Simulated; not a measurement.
`C=C(F)C(F)(F)F` → 3 C• + 4 F• + 2 H•  (atomization)

Computed with an electronic-structure code on PBE0-D4/def2-TZVP structures; ΔE is electronic, products minus reactants. CCSD(T)/CBS adds triple-zeta CCSD(T) − MP2 to the extrapolated MP2 energy (def2 sets, frozen cores). This one scheme is used for every species, atoms too. DFT in def2-TZVPP. B3LYP here is the variant with VWN-RPA as its local correlation; programs differ in this. Open shells (•) are unrestricted, without spin–orbit coupling. Spin–orbit coupling would lower the free atoms: a little for C, F.

```
         level  ΔE (eV)  difference from CCSD(T)/CBS
        PBE-D4    41.40                         2.02
     r2SCAN-D4    39.82                         0.44
        B97M-V    39.53                         0.15
      B3LYP-D4    39.26                        -0.12
  CAM-B3LYP-D4    39.74                         0.36
        B2PLYP    39.02                        -0.36
      PBE-QIDH    39.29                        -0.09
           PBE    41.23                         1.85
        revPBE    39.22                        -0.16
     CAM-B3LYP    39.60                         0.22
       LC-ωPBE    39.84                         0.46
   HF/def2-SVP    27.85                       -11.53
 CCSD/def2-SVP    37.12                        -2.26
MP2/def2-TZVPP    39.96                         0.58
 HF/def2-QZVPP    27.31                       -12.07
MP2/def2-QZVPP    40.60                         1.22
   CCSD(T)/CBS    39.38                            0
```

Largest T1 diagnostic among the species: 0.012.

The D4 term adds +0.27 eV with B3LYP and +0.14 eV with PBE0; it sums over pairs of atoms, weighted by their polarisabilities, and B3LYP, whose exchange is more repulsive, gets the larger term. Leaving LDA and LC-ωPBE aside and taking each functional with its dispersion term where it has one, the values, not all of them listed here, spread over 4.18 eV, from BHLYP-D4 to PBE-D4. LDA lies +6.51 eV from PBE without D4, its usual overbinding. From BLYP to BHLYP (50 % exact exchange), in def2-TZVPP and without D4, ΔE moves by −2.31 eV: exact exchange takes away binding that semilocal exchange gives to molecules.

For atomizations the MP2-based limit and the directly extrapolated one differ by several kJ/mol either way, and by 10 to 25 for some Ge, Se and Sn compounds, so smaller differences from it don't rank the levels.

Wall-clock times of runs on species here (9 atoms): PBE-D4/def2-TZVPP single point, 2 s; BHLYP-D4/def2-TZVPP single point, 2.7 s; r2SCAN-D4/def2-TZVPP single point, 3.3 s; CCSD(T)/def2-SVP single point, 8 s; PBE0-D4/def2-TZVP relaxation, 22 s; CCSD(T)/def2-TZVPP single point, 3.3 min. They ran on 4 threads (processor not recorded). The program was a development build.
